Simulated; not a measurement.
Reactions of C4H9LiO (`[Li][O]C(C)(C)C`).

Gas-phase electronic energies from the program, PBE0-D4/def2-TZVP geometries. CCSD(T)/CBS is the MP2 limit (def2-TZVPP, def2-QZVPP) plus CCSD(T) − MP2 in def2-TZVPP, frozen cores. This one scheme is used for every species, atoms too. For atomizations the MP2-based limit and the directly extrapolated one differ by several kJ/mol either way, and by 10 to 25 for some Ge, Se and Sn compounds, so smaller differences from it don't rank the levels. Functionals use def2-TZVPP. No spin–orbit coupling; open shells (•) take unrestricted orbitals. Spin–orbit coupling would lower the free atoms: a little for C, O. def2 core potentials past Kr. Bonds to Cd, Ge, I, Li are less sure, by a few kJ/mol each and by 10 to 20 or more in all where they break to atoms, as the def2 sets lack core-valence functions. Scalar relativity is left out up to krypton. Each species was taken in one conformer, which may not be the lowest.

```json
{"reaction": "`[Li][O]C(C)(C)C` + `C[Si](C)(C)O` → `[Li][O][Si](C)(C)C` + `CC(C)(C)O`", "ωB97X-V (kJ/mol)": "-30", "LDA (SPW92) (kJ/mol)": "-22", "CCSD(T)/CBS(def2) (kJ/mol)": "-32"}
{"reaction": "`[Li][O]C(C)(C)C` + `[Li][OH]` → `[Li][O][Li]` + `CC(C)(C)O`", "ωB97X-V (kJ/mol)": "82", "LDA (SPW92) (kJ/mol)": "77", "CCSD(T)/CBS(def2) (kJ/mol)": "84"}
{"reaction": "`[Li][O]C(C)(C)C` + H₂ → `[LiH]` + `CC(C)(C)O`", "ωB97X-V (kJ/mol)": "124", "LDA (SPW92) (kJ/mol)": "130", "CCSD(T)/CBS(def2) (kJ/mol)": "136"}
{"reaction": "`[Li][O]C(C)(C)C` → 4 C• + 9 H• + Li• + O•", "ωB97X-V (kJ/mol)": "5798", "LDA (SPW92) (kJ/mol)": "6603", "CCSD(T)/CBS(def2) (kJ/mol)": "5810"}
{"reaction": "`[Li][O]C(C)(C)C` → `[Li][OH]` + `C=C(C)C`", "ωB97X-V (kJ/mol)": "86", "LDA (SPW92) (kJ/mol)": "113", "CCSD(T)/CBS(def2) (kJ/mol)": "72"}
{"reaction": "`[Li][O]C(C)(C)C` + `CNC` → `[Li][N](C)C` + `CC(C)(C)O`", "ωB97X-V (kJ/mol)": "99", "LDA (SPW92) (kJ/mol)": "94", "CCSD(T)/CBS(def2) (kJ/mol)": "99"}
{"reaction": "`[Li][O]C(C)(C)C` + `[CH3][GeH]([NH2])[F]` → `[CH3][GeH]([F])[NH]C(C)(C)C` + `[Li][OH]`", "ωB97X-V (kJ/mol)": "3", "LDA (SPW92) (kJ/mol)": "4", "CCSD(T)/CBS(def2) (kJ/mol)": "-3"}
{"reaction": "`[Li][O]C(C)(C)C` + `[CH3][Cd][OH]` → `[CH3][Cd][O]C(C)(C)C` + `[Li][OH]`", "ωB97X-V (kJ/mol)": "4", "LDA (SPW92) (kJ/mol)": "7", "CCSD(T)/CBS(def2) (kJ/mol)": "4"}
{"reaction": "`[Li][O]C(C)(C)C` + HI → `[Li][I]` + `CC(C)(C)O`", "ωB97X-V (kJ/mol)": "-120", "LDA (SPW92) (kJ/mol)": "-103", "CCSD(T)/CBS(def2) (kJ/mol)": "-119"}
{"reaction": "`[Li][O]C(C)(C)C` + HCl → `[Li][Cl]` + `CC(C)(C)O`", "ωB97X-V (kJ/mol)": "-107", "LDA (SPW92) (kJ/mol)": "-91", "CCSD(T)/CBS(def2) (kJ/mol)": "-104"}
```

Largest T1 diagnostic: 0.021, for `[Li][O][Li]`.

Wall-clock times of runs on species here (2 to 22 atoms): PBE0-D4/def2-TZVPP single point (19 runs), 0.05 to 10 s each on 2 to 6 threads, plus one NVIDIA H100 GPU for 3 of the runs; wB97X-V/def2-TZVPP single point (19 runs), 0.15 to 19 s each on 2 to 6 threads, plus one NVIDIA H100 GPU for 3 of the runs; MP2/def2-QZVPP single point (10 runs), 6.5 to 50 s each on 2 to 6 threads, plus one NVIDIA H100 GPU for 4 of the runs; CCSD(T)/def2-TZVPP single point (19 runs), 0.1 s to 17 min each on 2 to 6 threads, plus one NVIDIA H100 GPU for 4 of the runs. They ran on various AMD EPYC and Arm Neoverse processors (where recorded). Some hosts and some GPUs were shared, so the times are rough. The program was a development build.
